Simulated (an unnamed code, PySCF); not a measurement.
Positional isomers: azulene fluoro+boryl. All species are isolated molecules in the gas phase. One relaxed conformer stands for each flexible species; it need not be the lowest. Strings in code marks are SMILES.

Quantity: electronic energy of isomers of C10H8BF relative to `Bc1ccc2c(F)ccccc1-2`, in kJ/mol. The restricted reference of `Bc1cc(F)ccc2cccc1-2`, `Bc1cc2ccc(F)ccc-2c1`, `Bc1cc2cccc-2ccc1F`, `Bc1cc2ccccc(F)c-2c1`, `Bc1cc2cccccc-2c1F` and `Bc1ccc2c(F)ccccc1-2` is unstable towards unrestricted orbitals.

Level 1: frozen-core MP2/cc-pVDZ // B3LYP-D3(BJ)/def2-SVP (unnamed code)
Level 2: BP86/6-31G* // B3LYP-D3(BJ)/def2-SVP (PySCF)
Level 3: PBE/6-31G* // B3LYP-D3(BJ)/def2-SVP (PySCF)
Level 4: frozen-core MP2/6-31G* // B3LYP-D3(BJ)/def2-SVP (PySCF)

```
species                level 2  level 3  level 4
---------------------  -------  -------  -------
`Bc1cc(F)ccc2cccc1-2`     50.9     51.4     48.8
`Bc1cc2ccc(F)ccc-2c1`    23.81    24.81    29.79
`Bc1cc2cccccc-2c1F`      38.73    39.28     46.5
`Bc1cc2ccccc(F)c-2c1`    24.28    24.90    28.68
`Bc1cc2cccc-2ccc1F`      23.14    22.92    30.69
```

Task: What does level 1 give for each?

Result: 
- `Bc1cc(F)ccc2cccc1-2`: 47.9
- `Bc1cc2ccc(F)ccc-2c1`: 30.61
- `Bc1cc2cccccc-2c1F`: 46.3
- `Bc1cc2ccccc(F)c-2c1`: 28.27
- `Bc1cc2cccc-2ccc1F`: 30.77
